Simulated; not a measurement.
Reactions of `[CH3][AlH][BH]N`.

Computed with an electronic-structure code on PBE0-D4/def2-TZVP structures; ΔE is electronic, products minus reactants. CCSD(T)/CBS adds triple-zeta CCSD(T) − MP2 to the extrapolated MP2 energy (def2 sets, frozen cores). This one scheme is used for every species, atoms too. DFT in def2-TZVPP. No spin–orbit coupling; open shells (•) take unrestricted orbitals. Spin–orbit coupling would lower the free atoms: a little for Al, B, C. For Se outer-core shells are correlated without core-valence functions, so the limit isn't a true one: a few kJ/mol of doubt a bond, and 10 to 20 or more in all where bonds break to atoms. Scalar relativity is left out up to krypton. Each species was taken in one conformer, which may not be the lowest.

```tsv
reaction	B2PLYP (kcal/mol)	PBE0-D4 (kcal/mol)	ωB97X-V (kcal/mol)
`[CH3][AlH][BH]N` → `[BH2][Al]([CH3])[NH2]`	10.8	12.7	10.9
`[CH3][AlH][BH]N` + `C=C(C)[SiH2][SiH3]` → `C=[C](C)[AlH][CH3]` + `NB[SiH2][SiH3]`	-8.3	-8.0	-7.8
`[CH3][AlH][BH]N` → Al• + B• + C• + 7 H• + N•	891.8	899.3	902.8
`[CH3][AlH][BH]N` + `N[SiH3]` → `NB[SiH2]N` + `[CH3][AlH2]`	-1.9	-2.3	-2.3
`[CH3][AlH][BH]N` + H₂O → `[CH3][AlH][BH]O` + NH₃	2.4	3.5	2.3
`[CH3][AlH][BH]N` + H₂Se → `NB[SeH]` + `[CH3][AlH2]`	-23.3	-22.3	-22.6
`[CH3][AlH][BH]N` + `COC[SiH2]F` → `NBOC[SiH2]F` + `[CH3][AlH][CH3]`	-58.2	-55.5	-56.2
`[CH3][AlH][BH]N` + `O[SiH2]O` → `[CH3][AlH][O][SiH2]O` + `BN`	-50.5	-45.9	-48.4
`[CH3][AlH][BH]N` + CH₃NH₂ → `CNBN` + `[CH3][AlH2]`	-32.2	-30.5	-31.5
`[CH3][AlH][BH]N` + H₂ → `[BH2][AlH][CH3]` + NH₃	29.2	29.8	28.6
```

Problem. Give the CCSD(T)/CBS values in the same order. (An estimate is asked.)

Solution. Computed: 9.9, -7.6, 897.5, -1.9, 3.1, -23.0, -57.8, -48.9, -30.8, 28.8 kcal/mol.

Largest T1 diagnostic: 0.018, for Al•.

Wall-clock times of runs on species here (2 to 15 atoms): PBE0-D4/def2-TZVPP single point (23 runs), 0.05 to 6 s each on 2 to 4 threads, plus one NVIDIA H100 GPU for one of the runs; PBE0-D4/def2-TZVP vibrational analysis (19 runs), 0.15 s to 4.9 min each on 2 to 4 threads. They ran on various AMD EPYC, Arm Neoverse and Intel Xeon processors (where recorded). Some hosts and some GPUs were shared, so the times are rough. The program was a development build.
